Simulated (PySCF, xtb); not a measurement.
C2H4AlCl, SMILES C=[CH][AlH][Cl]. One conformer was computed; it need not be the lowest.

Harmonic wavenumbers (cm⁻¹) from GFN2-xTB in xtb at its own minimum, in rising order: 86, 103, 260, 318, 500, 518, 579, 691, 926, 964, 1040, 1234, 1401, 1609, 1813, 2952, 3026, 3040.

Problem. What does PBE0-D3(BJ)/def2-SVP (PySCF) give at its own minimum? (The exact figures need the calculation; the answer reports its results.)

Solution. 114, 115, 327, 366, 506, 536, 611, 713, 994, 1019, 1057, 1266, 1417, 1657, 1977, 3123, 3146, 3220. Paired by order, the mean absolute difference is 61 cm⁻¹ and the zero-point energies are 30.1 and 31.7 kcal/mol.
